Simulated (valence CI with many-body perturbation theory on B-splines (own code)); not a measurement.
**Mt²⁸⁺: calculated level list**

Calculated by valence CI with perturbative core correlation (CI+MBPT): three valence electrons over a frozen Dirac-Fock core [Xe] 4f14 5d10, radial functions for each j: 7 s, 7 p, 7 d, 7 f, 4 g, 2 h, with the one-electron correlation potential Σ1 (screened to all orders), the two-electron term Σ2, the three-electron term Σ3, Breit, model QED; selected single and double excitations, second order for the rest, scaled by the run's own slope (own B-spline code, finite nucleus).

The last digits are not significant, and no measured levels were compared; by estimate large intervals hold to a few tenths of a per cent, small ones and those within an open d or f shell to about a per cent. Excitations out of the core, of the other parity, are not computed and may begin above about 150 eV (a cautious bound); beyond it only levels of the ground parity were kept, without lifetimes. The start configuration was taken from a lighter ion of the sequence.

Levels 91 to 135 of 184, with energies above the lowest level, (5f5/2^3) J=9/2. "Leading %" is the weight of the configuration and term that name the level; weights of strongly mixed levels are sums over their largest components and can fall short. In the jj column 3d3/2^4 stands for four electrons in 3d with j = 3/2. Lifetimes count E1, E2, E3, M1 and M2 decay at the calculated energies, and are blank where another channel may lead or the interval is too uncertain; long ones can be off by a factor of two.

| No. | Configuration | Term | J | E (eV) | Leading % | g | Lifetime | Leading jj |
| --- | --- | --- | --- | --- | --- | --- | --- | --- |
| 91 | 6s2 6p | 2P° | 1/2 | 67.79 | 92 | 0.661 | 825 ps | 6s^2 6p1/2 (92 %) |
| 92 | 5f2 6p | 2H° | 11/2 | 68.20 | 38 | 1.108 | 61.5 ps | 5f7/2^2 6p1/2 (85 %) |
| 93 | 5f2 6p | 2F° | 7/2 | 68.21 | 33 | 1.191 | 61.3 ps | 5f7/2^2 6p1/2 (100 %) |
| 94 | 5f 6s 6p | 2D | 5/2 | 68.27 | 41 | 1.058 | 131 ps | 5f7/2 6s 6p1/2 (98 %) |
| 95 | 5f 6s 6p | 2G | 7/2 | 68.42 | 45 | 1.057 | 119 ps | 5f7/2 6s 6p1/2 (98 %) |
| 96 | 5f2 6p | 2G° | 9/2 | 68.97 | 35 | 1.084 | 61.5 ps | 5f7/2^2 6p1/2 (100 %) |
| 97 | 5f2 6p | 2I° | 13/2 | 69.07 | 37 | 1.067 | 61.4 ps | 5f7/2^2 6p1/2 (91 %) |
| 98 | 5f2 6p | 2P° | 3/2 | 71.22 | 30 | 1.338 | 60.9 ps | 5f7/2^2 6p1/2 (98 %) |
| 99 | 5f2 6p | 2F° | 5/2 | 71.62 | 38 | 1.097 | 61.5 ps | 5f7/2^2 6p1/2 (98 %) |
| 100 | 5f2 6p | 2P° | 1/2 | 77.84 | 77 | 0.662 | 61.6 ps | 5f7/2^2 6p1/2 (89 %) |
| 101 | 5f 6p2 | 2F° | 5/2 | 108.99 | 40 | 0.852 | 25.6 ps | 5f5/2 6p1/2^2 (99 %) |
| 102 | 6s 6p2 | 4P | 1/2 | 114.82 | 51 | 2.096 | 71.9 ps | 6s 6p1/2^2 (99 %) |
| 103 | 5f 6p2 | 2F° | 7/2 | 116.95 | 36 | 1.142 | 25.1 ps | 5f7/2 6p1/2^2 (99 %) |
| 104 | 5f2 6p | 4H° | 7/2 | 121.80 | 36 | 0.868 | 3.98 ps | 5f5/2^2 6p3/2 (99 %) |
| 105 | 5f2 6p | 2H° | 9/2 | 122.11 | 33 | 0.917 | 4.07 ps | 5f5/2^2 6p3/2 (97 %) |
| 106 | 5f2 6p | 4G° | 5/2 | 123.53 | 73 | 0.671 | 3.82 ps | 5f5/2^2 6p3/2 (99 %) |
| 107 | 5f2 6p | 2I° | 11/2 | 123.57 | 36 | 0.997 | 4.21 ps | 5f5/2^2 6p3/2 (97 %) |
| 108 | 5f2 6p | 4D° | 1/2 | 123.89 | 68 | 0.251 | 3.88 ps | 5f5/2^2 6p3/2 (98 %) |
| 109 | 5f2 6p | 4F° | 3/2 | 123.97 | 31 | 0.887 | 3.96 ps | 5f5/2^2 6p3/2 (96 %) |
| 110 | 5f2 6p | 2G° | 7/2 | 125.29 | 27 | 1.002 | 4.08 ps | 5f5/2^2 6p3/2 (95 %) |
| 111 | 5f2 6p | 4F° | 5/2 | 125.59 | 36 | 0.975 | 3.99 ps | 5f5/2^2 6p3/2 (91 %) |
| 112 | 5f 6s 6p | 4F | 7/2 | 127.93 | 41 | 1.133 | 394 ps | 5f5/2 6s 6p3/2 (99 %) |
| 113 | 5f 6s 6p | 4F | 5/2 | 128.13 | 49 | 1.038 | 83.1 ps | 5f5/2 6s 6p3/2 (100 %) |
| 114 | 5f2 6p | 4G° | 9/2 | 128.74 | 42 | 1.051 | 4.03 ps | 5f5/2 5f7/2 6p3/2 (100 %) |
| 115 | 5f2 6p | 4H° | 11/2 | 128.87 | 41 | 1.077 | 4.10 ps | 5f5/2 5f7/2 6p3/2 (98 %) |
| 116 | 5f 6s 6p | 4D | 3/2 | 129.00 | 60 | 0.905 | 134 ps | 5f5/2 6s 6p3/2 (100 %) |
| 117 | 5f2 6p | 4I° | 13/2 | 129.68 | 68 | 1.114 | 4.17 ps | 5f5/2 5f7/2 6p3/2 (98 %) |
| 118 | 5f2 6p | 4D° | 3/2 | 129.72 | 45 | 1.257 | 4.02 ps | 5f5/2^2 6p3/2 (54 %) |
| 119 | 5f 6s 6p | 4G | 9/2 | 129.73 | 49 | 1.168 | 11.3 ns | 5f5/2 6s 6p3/2 (94 %) |
| 120 | 5f 6s 6p | 4D | 1/2 | 129.77 | 100 | -0.006 | 32.2 ns | 5f5/2 6s 6p3/2 (100 %) |
| 121 | 5f2 6p | 4G° | 7/2 | 130.14 | 38 | 1.039 | 3.95 ps | 5f5/2 5f7/2 6p3/2 (99 %) |
| 122 | 5f2 6p | 2F° | 7/2 | 130.35 | 33 | 1.089 | 4.02 ps | 5f5/2 5f7/2 6p3/2 (98 %) |
| 123 | 5f2 6p | 4G° | 11/2 | 130.38 | 39 | 1.115 | 4.15 ps | 5f5/2 5f7/2 6p3/2 (94 %) |
| 124 | 5f2 6p | 2D° | 3/2 | 130.47 | 30 | 1.196 | 4.00 ps | 5f5/2 5f7/2 6p3/2 (70 %) |
| 125 | 5f2 6p | 2F° | 5/2 | 130.63 | 36 | 1.059 | 3.93 ps | 5f5/2 5f7/2 6p3/2 (99 %) |
| 126 | 5f2 6p | 2G° | 9/2 | 130.66 | 28 | 1.140 | 4.02 ps | 5f5/2 5f7/2 6p3/2 (98 %) |
| 127 | 5f2 6p | 2F° | 5/2 | 131.06 | 35 | 1.040 | 4.05 ps | 5f5/2 5f7/2 6p3/2 (95 %) |
| 128 | 5f2 6p | 4G° | 9/2 | 131.08 | 43 | 1.103 | 4.13 ps | 5f5/2 5f7/2 6p3/2 (98 %) |
| 129 | 5f2 6p | 2S° | 1/2 | 131.92 | 39 | 1.506 | 4.01 ps | 5f5/2 5f7/2 6p3/2 (98 %) |
| 130 | 5f2 6p | 2G° | 7/2 | 132.09 | 31 | 1.044 | 3.97 ps | 5f5/2 5f7/2 6p3/2 (98 %) |
| 131 | 5f2 6p | 2I° | 13/2 | 132.37 | 64 | 1.067 | 4.11 ps | 5f5/2 5f7/2 6p3/2 (97 %) |
| 132 | 5f2 6p | 2H° | 11/2 | 132.59 | 43 | 1.073 | 3.98 ps | 5f5/2 5f7/2 6p3/2 (92 %) |
| 133 | 5f 6s 6p | 2F | 5/2 | 132.89 | 64 | 0.936 | 2.90 ps | 5f5/2 6s 6p3/2 (93 %) |
| 134 | 5f2 6p | 2P° | 3/2 | 133.35 | 36 | 1.303 | 4.04 ps | 5f5/2 5f7/2 6p3/2 (83 %) |
| 135 | 5f2 6p | 4I° | 15/2 | 133.36 | 60 | 1.145 | 4.21 ps | 5f5/2 5f7/2 6p3/2 (77 %) |

Where two levels of one J and parity lie close, their mixing, g and order are uncertain.

Cost: the run behind this needed 81 s of wall time on one thread of Intel Xeon at 2.3 GHz. The host was shared, so the time is rough.
